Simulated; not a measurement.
All-electron atom: U IV in [Xe] 4f14 5d10 5f3 6s1.75 6p6 7p0.25 (fractional occupations, a model configuration).

Calculated with a radial shooting solver on a logarithmic mesh with Libxc functionals: scalar-relativistic Kohn-Sham, SCAN, spin-unpolarised, spherical densities, finite nucleus; meta-GGA in the generalised Kohn-Sham scheme; Fermi nuclear charge, rms radius 5.8571 fm.

Energy parts (hartree):
total: -27963.7361
kinetic: 32842.8123
electron-nucleus: -70663.5644
Hartree: 10329.5398
exchange-correlation: -472.5238

Orbitals (lengths in bohr, moments of r in powers of bohr; <r^-3> diverges for s and p1/2; r(max) is where P^2 peaks):
| orbital | occ. | eigenvalue (hartree) | <r^-3> | <r^4> | <r> | r(max) |
|---|---|---|---|---|---|---|
| 1s | 2 | -4265.512 | - | 1.962e-07 | 0.01366 | 0.008128 |
| 2s | 2 | -799.6693 | - | 0.00002683 | 0.05730 | 0.04828 |
| 2p | 6 | -664.8019 | 47520 | 0.00002442 | 0.05339 | 0.04126 |
| 3s | 2 | -203.1781 | - | 0.0009449 | 0.1478 | 0.1366 |
| 3p | 6 | -165.5724 | 11540 | 0.001128 | 0.1520 | 0.1393 |
| 3d | 10 | -132.7542 | 1279 | 0.0008741 | 0.1384 | 0.1141 |
| 4s | 2 | -52.75479 | - | 0.01908 | 0.3201 | 0.3045 |
| 4p | 6 | -40.42148 | 3031 | 0.02647 | 0.3445 | 0.3250 |
| 4d | 10 | -27.91942 | 307.0 | 0.03343 | 0.3579 | 0.3283 |
| 4f | 14 | -14.71568 | 68.39 | 0.03880 | 0.3547 | 0.2859 |
| 5s | 2 | -12.43643 | - | 0.3485 | 0.6683 | 0.6337 |
| 5p | 6 | -8.63651 | 709.3 | 0.5723 | 0.7512 | 0.7038 |
| 5d | 10 | -4.58751 | 58.79 | 1.188 | 0.8830 | 0.7943 |
| 5f | 3 | -0.99187 | 5.839 | 10.89 | 1.393 | 1.058 |
| 6s | 1.75 | -2.66980 | - | 8.175 | 1.467 | 1.346 |
| 6p | 6 | -1.73873 | 119.8 | 17.82 | 1.771 | 1.606 |
| 7p | 0.25 | -0.59122 | 21.47 | 481.3 | 4.110 | 3.846 |

The highest occupied level is 7p at -16.088 eV. The electron density at the nucleus is 6.763e+06 e/bohr^3 (large components only). The density falls to 0.001 e/bohr^3 at r = 3.78 bohr.

Time and hardware: the calculation behind this needed 0.16 s of wall time on one thread (processor not recorded).
